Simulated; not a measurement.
Values are calculated unless marked as measured or tabulated.
Fractional charge and spin in the 6s shell of astatine: the spin-up occupation runs from 0 to 1 and the spin-down occupation from 0 to 1; the fullest corner is At, [Xe] 4f14 5d10 6p(up 2.5, down 2.5) 6s(up 1, down 1). Code: a radial shooting solver on a logarithmic mesh with Libxc functionals. Model: scalar-relativistic Kohn-Sham, PBE, spin-polarised, spherical densities, finite nucleus; Fermi nuclear charge, rms radius of each element as measured or else 0.836 A^(1/3) + 0.57 fm. Energy (eV) above the fullest corner. The planes named below are the two flat planes that join the four corners, with an edge along up + down = one added electron.

\begin{tabular}{lrrr}
down \ up & 0 & 0.5 & 1 \\ \hline
0 & 57.946 & 39.624 & 23.801 \\
0.5 & 39.624 & 23.996 & 10.764 \\
1 & 23.801 & 10.764 & 0.000 \\
\end{tabular}

Corners above the fullest one (they belong to At+ and the next ion): (up 1, down 0) 23.801 eV, (up 0, down 1) 23.801 eV, (up 0, down 0) 57.946 eV. With half an added electron in each spin the energy lies 0.195 eV from the planes, and with half an added electron in spin up alone -1.250 eV. The planes are only a guide here: the flat-plane condition holds for ground states with one frontier orbital, while this shell lies below other occupied shells, so the corners above the fullest one are inner-hole states and not the ground states of those ions.

Timing: 6 timed runs behind this took 0.29 to 0.3 s of wall time each (median 0.29 s), on one thread of Arm Neoverse V2. The hosts were shared with other jobs.
